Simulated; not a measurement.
## Energy profile

The step: C₃H₉Al ([CH3][Al]([CH3])[CH3]) → C₂H₅Al ([CH2][Al][CH3]) + CH₄; bonds formed: C2–H4; bonds broken: Al1–C2, C3–H4 (atoms numbered as in the saddle structure below).

Al1  (-0.560, -0.082, -0.343)
C2  (0.724, 0.114, 1.425)
C3  (-0.584, -1.907, -0.169)
H4  (0.507, -0.993, 0.673)
C5  (-0.340, 1.486, -1.477)
H6  (-0.010, 0.650, 2.035)
H7  (1.270, -0.533, 2.117)
H8  (1.446, 0.825, 1.015)
H9  (-0.701, -2.651, -0.957)
H10  (-0.868, -2.318, 0.803)
H11  (-0.929, 1.391, -2.393)
H12  (0.708, 1.621, -1.762)
H13  (-0.662, 2.398, -0.967)
(Å)

Electronic energies by CCSD(T) at an estimated basis limit (MP2 extrapolated from triple and quadruple zeta, plus CCSD(T) − MP2 in triple zeta), on PBE0-D4/def2-TZVP structures; C₃H₉Al, singlet; no counterpoise correction. Computed with an electronic-structure code (basis: def2-TZVPP and def2-QZVPP); correlated methods freeze the cores. Extrapolation: Hartree–Fock as exp(−7.88 √X), correlation as X^−2.97.

Q: Give the profile in eV, counted from the start structure. (Judge from chemistry; the value comes from the calculation.)

A: Computed:
```json
{"point": "start structure", "eV": "0.000"}
{"point": "saddle", "eV": "3.444"}
{"point": "end structure", "eV": "2.571"}
{"point": "separated: C₂H₅Al (linked as [CH2][Al][CH3]; Al1, C3, C5, H9, H10, H11, H12, H13; singlet) + CH₄ (C2, H4, H6, H7, H8; singlet)", "eV": "2.709"}
```

T1 diagnostic: at most 0.014. The restricted Hartree–Fock reference is unstable towards an unrestricted one at one or more of these structures.

For scale, one of the runs: CCSD(T)/def2-TZVPP, 261 basis functions, launched by `dft run in.yaml --threads 4 --pin off --events-out ev --progress --plain --max-ram 9574MiB`. The run took 92 s on 4 CPU threads of an Arm Neoverse V2 (shared host), with 6.1 GiB of host memory at its peak.
